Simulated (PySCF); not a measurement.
Two species compared at the same levels of theory.

First species: C4H13FSi4.
Numbering: `[CH2:1]=[CH:2]/[C:3](=[CH:4]/[F:5])[SiH2:6][SiH2:7][SiH2:8][SiH3:9]` (hydrogens: H10, H11 on C1; H12 on C2; H13 on C4; H14, H15 on Si6; H16, H17 on Si7; H18, H19 on Si8; H20, H21, H22 on Si9)

Second species: C₇H₁₂Si.
Geometry (GFN2-xTB, Å), atoms numbered from 1 in this order:
```xyz
20
C7H12Si angstrom
C     -2.1379    1.6025   -0.0123
C     -0.8834    1.2445    0.2309
C     -0.2393   -0.0184   -0.1557
C      1.2394   -0.0070    0.0156
C      2.0831    0.0297   -1.0058
C      1.7211   -0.0409    1.4371
C     -0.8227   -0.7765   -1.3593
Si    -1.1915   -1.6390    0.2601
H     -2.8356    0.9673   -0.5309
H     -2.5154    2.5602    0.3016
H     -0.2448    1.9377    0.7654
H      3.1506    0.0401   -0.8604
H      1.7466    0.0650   -2.0278
H      2.7885    0.1584    1.4959
H      1.1900    0.6924    2.0419
H      1.5253   -1.0231    1.8694
H     -0.0881   -1.2212   -2.0160
H     -1.5868   -0.2543   -1.9175
H     -2.4925   -1.4853    0.8816
H     -0.4116   -2.8214    0.5831
```

Levels: PBE0/pcSseg-1 for dipole moment, HOMO energy, LUMO energy and HOMO–LUMO gap; GFN2-xTB for rotational constant A and rotational constant C. Geometries: GFN2-xTB. All species are isolated and taken at one optimised geometry, non-relativistic unless stated. Electronic properties by PySCF.

Dipoles, sizes and rotational constants follow the conformer. The torsions of the flexible species, by atom-mapped SMILES:
- `[CH2:1]=[CH:2]/[C:3](=[CH:4]/[F:5])[SiH2:6][SiH2:7][SiH2:8][SiH3:9]`: C1–C2–C3–C4 -164°, C2–C3–Si6–Si7 -95°, C3–Si6–Si7–Si8 -61°, Si6–Si7–Si8–Si9 -62°
- `[CH2:1]=[CH:2][C@:3]1([C:4](=[CH2:5])[CH3:6])[CH2:7][SiH2:8]1`: C1–C2–C3–C4 168°, C2–C3–C4–C5 -108°

Task: Which has the higher rotational constant A?

Result: The second: 2.119 GHz against 1.240 GHz, a difference of 0.879 GHz.

Task: Which of the two has the higher rotational constant C, and by how much?

Result: The second: 1.212 GHz against 0.401 GHz, a difference of 0.811 GHz.

Task: Which of the two has the higher LUMO energy, and by how much?

Result: The second: -0.38 eV against -0.99 eV, a difference of 0.61 eV.

Task: Which has the higher dipole moment?

Result: The first: 1.42 D against 0.82 D, a difference of 0.60 D.

Task: Which has the higher HOMO energy?

Result: The second: -6.16 eV against -6.89 eV, a difference of 0.73 eV.

Task: Which has the higher HOMO–LUMO gap?

Result: The first: 5.90 eV against 5.78 eV, a difference of 0.12 eV.

On the first: In atomic units the dipole is 0.56 e·bohr (1 au = 2.5417 D). A dipole of 1.42 D is allowed in C1, and pure rotational transitions are dipole-allowed.

On the second: The dipole equals about 2.7 × 10⁻³⁰ C·m (1 D = 3.33564 × 10⁻³⁰ C·m).

Run times: of two timed runs behind this (PBE0/pcSseg-1 NMR shielding; inputs of 20 to 22 atoms), the shorter took 74 s of wall time and the longer 2.4 min, on one thread of Arm Neoverse N1. The hosts were shared with other jobs.
